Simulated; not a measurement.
Consider the ligand exchange at the Si–N bond: `CN([SiH3])[SiH2]F` + `NCS` → `[SiH3]NCS` + `CN[SiH2]F`.

Calculated with an electronic-structure code (gas phase, PBE0-D4/def2-TZVP geometries, no zero-point term in ΔE). CBS: MP2 limit from def2 TZ/QZ plus the TZ coupled-cluster correction, frozen cores. DFT in def2-TZVPP. B3LYP here is the variant with VWN-RPA as its local correlation; programs differ in this. Each species was taken in one conformer, which may not be the lowest.

`CN([SiH3])[SiH2]F`:

Cartesian coordinates in Å:
```
C 0.268 -0.786 1.268
N 0.046 -0.081 0.004
Si -1.564 -0.159 -0.634
Si 1.300 0.880 -0.638
F 1.439 2.293 0.107
H -0.194 -0.266 2.114
H -0.144 -1.799 1.226
H 1.338 -0.878 1.476
H -1.939 -1.580 -0.872
H -1.601 0.608 -1.902
H -2.551 0.407 0.327
H 1.007 1.170 -2.057
H 2.594 0.193 -0.419
```

`NCS`:

Cartesian coordinates in Å:
```
N -0.750 0.618 0.593
C 0.401 0.239 -0.194
S 1.189 -1.277 0.405
H -1.119 1.507 0.274
H -1.487 -0.071 0.511
H 1.167 1.011 -0.087
H 0.218 0.109 -1.268
H 0.381 -2.137 -0.234
```

`[SiH3]NCS`:

Cartesian coordinates in Å:
```
Si -0.116 1.440 -0.899
N -0.676 -0.115 -0.393
C -0.197 -0.787 0.769
S 1.391 -1.663 0.423
H 1.247 1.466 -1.501
H -1.080 1.939 -1.911
H -0.101 2.310 0.306
H -1.036 -0.741 -1.098
H -0.022 -0.059 1.564
H -0.920 -1.522 1.123
H 1.512 -2.267 1.617
```

`CN[SiH2]F`:

Z-matrix (Å, degrees):
```
C
N 1 1.449
H 1 1.096 2 112.9
H 1 1.094 2 111.2 3 122.0
H 1 1.092 2 109.4 3 -119.7
Si 2 1.693 1 125.5 3 98.3
H 2 1.007 1 113.9 3 -65.7
F 6 1.606 2 114.8 1 -76.1
H 6 1.481 2 108.5 1 41.1
H 6 1.480 2 108.0 1 165.7
```

Is it downhill or uphill in electronic energy at CCSD(T)/CBS, and by how much? (An estimate is asked.)

The program gave: Nearly level: ΔE = +1.7 kJ/mol.

What do these levels give: PBE-D4, B3LYP-D4, PBE, r2SCAN, PBE0, B3LYP, MP2/def2-TZVPP, CCSD/def2-TZVPP, HF/def2-QZVPP, MP2/def2-QZVPP, SCS-MP2/def2-QZVPP, CCSD/CBS(def2)? (Best estimate.)

The calculation gave: PBE-D4 -2.4, B3LYP-D4 -3.7, PBE -4.3, r2SCAN -2.4, PBE0 -3.1, B3LYP -6.8, MP2/def2-TZVPP 1.9, CCSD/def2-TZVPP 0.9, HF/def2-QZVPP -4.9, MP2/def2-QZVPP 2.0, SCS-MP2/def2-QZVPP 0.7, CCSD/CBS(def2) 0.7 kJ/mol.

Largest T1 diagnostic among the species: 0.011.

The D4 term adds +3.1 kJ/mol with B3LYP and +1.6 kJ/mol with PBE0; it sums over pairs of atoms, weighted by their polarisabilities, and B3LYP, whose exchange is more repulsive, gets the larger term. In def2-TZVPP, CCSD(T) changes the Hartree–Fock value by +7.2 kJ/mol (the triples alone add +1.0 kJ/mol) and MP2 changes it by +7.3 kJ/mol.

Wall times of runs on species here (8 to 13 atoms): PBE-D4/def2-TZVPP single point (4 runs), 1.6 to 3.2 s each on 2 to 4 threads; PBE0-D4/def2-TZVPP single point (4 runs), 1.8 to 3.9 s each on 2 to 4 threads; B3LYP-D4/def2-TZVPP single point (4 runs), 2.4 to 7 s each on 2 to 4 threads; PBE0-D4/def2-TZVP relaxation (4 runs), 16 to 42 s each on 2 to 4 threads; CCSD(T)/def2-TZVPP single point (4 runs), 12 s to 4.5 min each on 2 to 4 threads, plus one NVIDIA H100 GPU for one of the runs; PBE0-D4/def2-TZVP vibrational analysis (3 runs), 53 s to 3.2 min each on 2 to 4 threads. They ran on AMD EPYC 7R13 or Arm Neoverse V2. The hosts and some GPUs were shared with other jobs. The program was a development build.
